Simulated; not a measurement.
Calculated with an electronic-structure code (gas phase, PBE0-D4/def2-TZVP geometries, no zero-point term in ΔE). CCSD(T)/CBS adds triple-zeta CCSD(T) − MP2 to the extrapolated MP2 energy (def2 sets, frozen cores). This one scheme is used for every species. DFT in def2-TZVPP. For Ge outer-core shells are correlated without core-valence functions, which leaves a few kJ/mol of doubt a bond. Scalar relativity is left out up to krypton.

Reaction (formal exchange of groups at a Ge–C bond): `C[C](C)(C)[Ge]([F])([F])[C](C)(C)C` + fluoromethane → `C[C](C)(C)[Ge]([F])([F])[F]` + `CC(C)(C)C`

`C[C](C)(C)[Ge]([F])([F])[C](C)(C)C`:

Z-matrix (Å, degrees):
```
C
C 1 1.525
H 1 1.093 2 112.0
H 1 1.096 2 109.5 3 -119.2
H 1 1.093 2 112.1 3 121.9
C 2 1.526 1 110.5 3 -177.9
C 2 1.526 1 110.2 3 60.3
Ge 2 1.966 1 109.8 3 -57.5
H 6 1.093 2 112.3 1 56.7
H 6 1.092 2 111.7 1 178.4
H 6 1.096 2 109.4 1 -62.4
H 7 1.093 2 111.7 1 -179.6
H 7 1.096 2 109.3 1 61.2
H 7 1.092 2 111.8 1 -58.4
F 8 1.747 2 105.8 1 -176.8
C 8 1.966 2 126.1 1 -51.4
F 8 1.747 2 106.9 1 73.6
C 16 1.525 8 109.8 2 -51.5
C 16 1.526 8 107.2 2 -171.2
C 16 1.526 8 109.1 2 69.8
H 18 1.093 16 112.0 8 -57.5
H 18 1.093 16 112.1 8 64.3
H 18 1.096 16 109.6 8 -176.7
H 19 1.092 16 111.8 8 61.0
H 19 1.096 16 109.3 8 -179.4
H 19 1.093 16 111.7 8 -60.1
H 20 1.096 16 109.4 8 176.8
H 20 1.092 16 111.7 8 57.6
H 20 1.093 16 112.3 8 -64.1
```

`CF`:

```xyz
5

C     0.046    0.039    0.002
F    -1.002   -0.851   -0.044
H     0.904   -0.390   -0.520
H     0.306    0.232    1.046
H    -0.255    0.971   -0.483
```

`C[C](C)(C)[Ge]([F])([F])[F]`:

Z-matrix (Å, degrees):
```
C
C 1 1.526
H 1 1.092 2 112.0
H 1 1.095 2 109.0 3 119.1
H 1 1.092 2 112.0 3 -121.9
C 2 1.527 1 110.8 3 179.2
C 2 1.526 1 110.8 3 -57.3
Ge 2 1.948 1 108.1 3 61.0
H 6 1.092 2 112.0 1 -57.3
H 6 1.092 2 112.0 1 -179.1
H 6 1.095 2 109.0 1 61.8
H 7 1.092 2 112.0 1 57.4
H 7 1.095 2 109.0 1 -61.7
H 7 1.093 2 112.0 1 179.2
F 8 1.719 2 113.6 1 59.2
F 8 1.719 2 113.6 1 -60.8
F 8 1.719 2 113.6 1 179.2
```

`CC(C)(C)C`:

Cartesian coordinates in Å:
```
C 0.198 1.474 0.343
C 0.000 0.000 0.000
C 0.349 -0.232 -1.467
C -1.456 -0.388 0.244
C 0.908 -0.854 0.880
H 1.235 1.780 0.176
H -0.443 2.110 -0.273
H -0.044 1.669 1.392
H 0.215 -1.282 -1.742
H 1.390 0.037 -1.671
H -0.287 0.370 -2.122
H -1.627 -1.442 0.006
H -2.130 0.209 -0.376
H -1.734 -0.230 1.290
H 0.787 -1.917 0.655
H 0.679 -0.707 1.940
H 1.960 -0.597 0.726
```

Problem. Is it downhill or uphill in electronic energy at CCSD(T)/CBS, and by how much? (Estimate.)

Solution. The calculation gave: Downhill: ΔE = -138.1 kJ/mol.

Problem. What do these levels give: LDA (SPW92), r2SCAN-D4, PBE0-D4, BHLYP-D4, CAM-B3LYP-D4, revPBE, r2SCAN, BHLYP, HF/def2-TZVPP, CCSD(T)/def2-TZVPP, MP2/def2-QZVPP, MP2/CBS(def2)? (Best estimate.)

Solution. The calculation gave: LDA (SPW92) -135.1, r2SCAN-D4 -143.9, PBE0-D4 -135.8, BHLYP-D4 -138.9, CAM-B3LYP-D4 -139.3, revPBE -143.7, r2SCAN -148.1, BHLYP -152.7, HF/def2-TZVPP -163.3, CCSD(T)/def2-TZVPP -140.2, MP2/def2-QZVPP -145.5, MP2/CBS(def2) -143.3 kJ/mol.

Largest T1 diagnostic among the species: 0.011.

In def2-TZVPP, CCSD(T) changes the Hartree–Fock value by +23.1 kJ/mol (the triples alone add +3.4 kJ/mol) and MP2 changes it by +17.8 kJ/mol. The D4 term adds +14.2 kJ/mol with B3LYP and +9.3 kJ/mol with PBE0; it sums over pairs of atoms, weighted by their polarisabilities, and B3LYP, whose exchange is more repulsive, gets the larger term. From PBE to PBE0 (25 % exact exchange), in def2-TZVPP and without D4, ΔE moves by −4.9 kJ/mol.

B3LYP here is the variant with VWN-RPA as its local correlation; programs differ in this.

Wall-clock times of runs on species here (5 to 29 atoms): B3LYP-D4/def2-TZVPP single point (4 runs), 0.8 to 22 s each on 2 to 11 threads, plus one NVIDIA H100 GPU for 3 of the runs; PBE0-D4/def2-TZVPP single point (4 runs), 0.55 to 15 s each on 2 to 11 threads, plus one NVIDIA H100 GPU for 3 of the runs; r2SCAN-D4/def2-TZVPP single point (4 runs), 1.4 to 18 s each on 2 to 11 threads, plus one NVIDIA H100 GPU for 3 of the runs; CAM-B3LYP-D4/def2-TZVPP single point (4 runs), 0.65 to 22 s each on 2 to 11 threads, plus one NVIDIA H100 GPU for 3 of the runs; CCSD(T)/def2-QZVPP single point, 16 s on 2 threads; CCSD(T)/def2-TZVPP single point (4 runs), 1.5 s to 2 min each on 2 to 11 threads, plus one NVIDIA H100 GPU for 3 of the runs. The processor was AMD EPYC 7R13 (where recorded). Some hosts and some GPUs were shared, and the program was a development build.
